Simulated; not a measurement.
`C[O][Al]([CH3])[F]` + `C[S][Hf]([OH])([F])[Cl]` → `C[O][Hf]([F])([Cl])[S]C` + `[CH3][Al]([OH])[F]`  (substitution at a C–O bond)

Calculated with an electronic-structure code (gas phase, PBE0-D4/def2-TZVP geometries, no zero-point term in ΔE). CCSD(T)/CBS is the MP2 limit (def2-TZVPP, def2-QZVPP) plus CCSD(T) − MP2 in def2-TZVPP, frozen cores. Elements past krypton have def2 core potentials. For Hf outer-core shells are correlated without core-valence functions, which leaves a few kJ/mol of doubt a bond. One conformer a species, not always the lowest.

`C[O][Al]([CH3])[F]`:

```xyz
11

C    -0.571   -0.766    2.049
O    -0.003   -0.083    0.968
Al   -0.160   -0.106   -0.702
C     0.878    1.067   -1.828
F    -1.239   -1.170   -1.364
H     0.210   -1.282    2.618
H    -1.064   -0.057    2.722
H    -1.312   -1.509    1.733
H     1.506    0.493   -2.516
H     0.228    1.695   -2.443
H     1.526    1.718   -1.238
```

`C[S][Hf]([OH])([F])[Cl]`:

Z-matrix (Å, degrees):
```
C
S 1 1.828
H 1 1.089 2 111.3
H 1 1.089 2 106.9 3 118.7
H 1 1.089 2 110.9 3 -122.9
Hf 2 2.428 1 100.3 3 52.9
F 6 1.903 2 108.4 1 69.2
O 6 1.898 2 107.3 1 -46.8
Cl 6 2.349 2 108.1 1 -169.9
H 8 0.952 6 169.9 2 -155.8
```

`C[O][Hf]([F])([Cl])[S]C`:

Cartesian coordinates in Å:
```
C 1.734 1.528 -0.549
O 0.586 1.163 0.150
Hf -0.913 0.541 1.116
F -2.463 0.940 0.078
Cl -0.989 1.490 3.268
S -0.740 -1.869 1.303
C -0.822 -2.120 -0.508
H 1.473 1.863 -1.557
H 2.247 2.343 -0.030
H 2.417 0.677 -0.626
H -1.618 -2.834 -0.718
H 0.131 -2.515 -0.857
H -1.044 -1.207 -1.068
```

`[CH3][Al]([OH])[F]`:

```xyz
8

C    -0.988    0.457   -0.663
Al    0.605   -0.343    0.078
O     0.937   -0.228    1.730
F     1.679   -1.156   -0.881
H    -0.983    1.540   -0.510
H    -1.882    0.071   -0.165
H    -1.081    0.264   -1.733
H     1.712   -0.605    2.143
```

```tsv
species	MP2/def2-TZVPP energy (Eh)
`C[O][Al]([CH3])[F]`	-496.62187
`C[S][Hf]([OH])([F])[Cl]`	-1120.78068
`C[O][Hf]([F])([Cl])[S]C`	-1159.98729
`[CH3][Al]([OH])[F]`	-457.42438
```

(1) Work out ΔE.

Largest T1 diagnostic among the species: 0.015.

## Answers

(1) ΔE = (-1159.98729) + (-457.42438) − (-496.62187) − (-1120.78068) = -0.00912 Eh = -23.9 kJ/mol. CCSD(T)/CBS gives -19.0 kJ/mol.

In def2-TZVPP, CCSD(T) changes the Hartree–Fock value by −10.5 kJ/mol (the triples alone add −1.9 kJ/mol) and MP2 changes it by −12.8 kJ/mol.

Wall-clock times of runs on species here (8 to 13 atoms): PBE0-D4/def2-TZVPP single point (4 runs), 1.8 to 7.5 s each on 2 to 4 threads, plus one NVIDIA H100 GPU for 2 of the runs; MP2/def2-QZVPP single point (4 runs), 3.3 to 14 s each on 2 to 4 threads, plus one NVIDIA H100 GPU for 2 of the runs; PBE0-D4/def2-TZVP relaxation (4 runs), 15 s to 2.6 min each on 2 to 4 threads, plus one NVIDIA H100 GPU for 2 of the runs; PBE0-D4/def2-TZVP vibrational analysis (2 runs), 60 s to 1.7 min each on 2 to 4 threads. They ran on AMD EPYC 7R13 or Arm Neoverse V2 (where recorded). Some hosts and some GPUs were shared, so the times are rough. The program was a development build.
